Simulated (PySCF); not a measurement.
An EPR job on `[H]/N=[C]\[SiH2]NB(C)C` [radical].

Method: UKS B3LYP, pcH-1 on B C H N Si, non-relativistic, mean-field spin-orbit, GIAO (PySCF 2.14.0). Geometry: GFN2-xTB. The input is one job of a driver script: a line of settings, then coordinates in Å.

Command:
```bash
OMP_NUM_THREADS=1 python probes_run.py task.json out
```

Input:
```
{"job": {"kind": "epr", "basis": "pcH-1"}, "charge": 0, "multiplicity": 2}
C     -1.998636     1.356899     0.852476
B     -1.098466     0.271416     0.122735
C     -1.749975    -0.792110    -0.857658
N      0.286074     0.247605     0.343644
Si     1.502960    -0.825923    -0.285894
C      3.020669    -0.200128     0.595765
N      4.184501     0.129672     0.552742
H     -2.572610     0.887371     1.651222
H     -1.427036     2.167087     1.302286
H     -2.726562     1.800175     0.175659
H     -2.830878    -0.857367    -0.759076
H     -1.540666    -0.526276    -1.893208
H     -1.340740    -1.788985    -0.706625
H      0.639635     0.939856     0.990505
H      1.455405    -0.783287    -1.757264
H      1.363360    -2.204153     0.196953
H      4.825965     0.190179    -0.235249
```

Output:
```
UKS, coarse grid
  cycle   1  E = -544.12560557  |g| = 4.87e-01
  cycle   2  E = -544.03771715  |g| = 6.53e-01
  cycle   3  E = -544.23041454  |g| = 1.19e-01
  cycle   4  E = -544.23556816  |g| = 5.48e-02
  cycle   5  E = -544.23674633  |g| = 2.05e-02
  cycle   6  E = -544.23692175  |g| = 4.28e-03
  cycle   7  E = -544.23693256  |g| = 1.26e-03
  cycle   8  E = -544.23693425  |g| = 6.07e-04
UKS, final grid
  cycle   1  E = -544.23690278  |g| = 6.45e-04
  cycle   2  E = -544.23690269  |g| = 9.35e-04
  cycle   3  E = -544.23690307  |g| = 2.33e-04
  cycle   4  E = -544.23690311  |g| = 1.06e-04
  cycle   5  E = -544.23690313  |g| = 7.16e-05
  cycle   6  E = -544.23690313  |g| = 1.48e-05
E = -544.23690313 Eh   <S^2> = 0.7532 (exact 0.7500)
g shifts (ppm)      1          2          3
  rmc          -169       -169       -169
  gc             15         37        -31
  oz_so       -3762       -110       1131
  total       -3917       -242        931
hyperfine (MHz)  atom isotope    a_iso     a_fc   dipolar eigenvalues
    0   13C      -0.22      -0.22     -0.12     -0.10      0.22
    1   11B      -0.70      -0.70     -0.33     -0.07      0.40
    2   13C       2.11       2.11     -0.25     -0.15      0.40
    3   14N       1.39       1.40     -0.34     -0.18      0.52
    4  29Si    -116.53    -116.71    -30.89     13.07     17.82
    5   13C     263.15     263.38    -47.40    -44.69     92.09
    6   14N      93.65      93.72    -11.61     -9.35     20.96
    7    1H       0.27       0.27     -0.40     -0.34      0.75
    8    1H       0.06       0.06     -0.57     -0.50      1.07
    9    1H       0.03       0.03     -0.34     -0.30      0.65
   10    1H       1.88       1.88     -0.40     -0.35      0.76
   11    1H       1.06       1.06     -0.76     -0.45      1.20
   12    1H      -0.03      -0.03     -0.72     -0.66      1.38
   13    1H      -0.55      -0.55     -3.54     -2.60      6.14
   14    1H      70.54      70.54     -3.98     -0.83      4.81
   15    1H      -7.31      -7.31     -3.84     -2.45      6.29
   16    1H     225.03     225.04    -11.53     -5.73     17.26
```

rmc, gc and oz_so are the mass-correction, gauge-correction and orbital-Zeeman/spin–orbit parts of the g shift along its three principal axes; a_iso is the isotropic hyperfine coupling and a_fc its Fermi-contact part. The program numbers atoms from 0.

Problem. How far is ⟨S²⟩ from the pure-spin value?

Solution. S = 0.5 gives S(S+1) = 0.75; the run has 0.7532, 0.0032 more.

Problem. Get g_iso from the total shifts.

Solution. Their mean is -1076 ppm; added to g_e = 2.002319 it gives 2.00124.

Main results: ⟨S²⟩ 0.753; g_iso 2.0012.

The structure is a single GFN2-xTB conformer in the gas phase; no vibrational or solvent corrections.

Problem. How long does this job take on one thread, Arm Neoverse V2 (aarch64), no GPU, on a shared host? And the peak memory of the process?

Solution. About 1.7 min (density and orbital grids were written too), with 1.1 GiB resident at the peak, the Python interpreter and its libraries included.
Labels such as C1 count atoms from 1, the log's own numbers from 0.
